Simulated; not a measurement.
All-electron atom: Ar3+ in [Ne] 3s1.75 3p3 4f0.25 (fractional occupations, a model configuration). Calculated with a radial shooting solver on a logarithmic mesh with Libxc functionals: non-relativistic Kohn-Sham, XLYP, spin-polarised, spherical densities, point nucleus; open shells are filled with parallel spins first.

Local quantities along the radius. ELF = 1/(1 + alpha^2) is the electron localisation function; alpha = (tau - tau_W)/tau_unif compares the Pauli kinetic energy density with that of the uniform gas (summed over spins).

```
   r/bohr * ELF (the largest magnitude, 1, reaches the edge; | marks zero)
 0.004207 |                                                      *
 0.005521 |                                                      *
 0.007247 |                                                      *
 0.009513 |                                                      *
  0.01259 |                                                      *
  0.01652 |                                                      *
  0.02169 |                                                      *
  0.02846 |                                                      *
  0.03736 |                                                      *
  0.04904 |                                                     *
  0.06437 |                                                   *
  0.08449 |                                          *
   0.1109 |                     *
   0.1456 |            *
   0.1911 |                      *
   0.2528 |                                        *
   0.3318 |                                              *
   0.4356 |                                            *
   0.5717 |                      *
   0.7504 |      *
    0.985 |                              *
    1.293 |                                                *
    1.697 |                                              *
    2.228 |                      *
    2.924 *
    3.869 *
    5.078 *
    6.665 *
    8.748 *
    11.48 *
```

On this mesh the ELF has minima near r = 0.15, 0.75 bohr, which separate the shells, and maxima near 0.38 (0.86), 1.5 (0.89).

Run time: the run behind this took 0.12 s of wall time on one thread (processor not recorded).
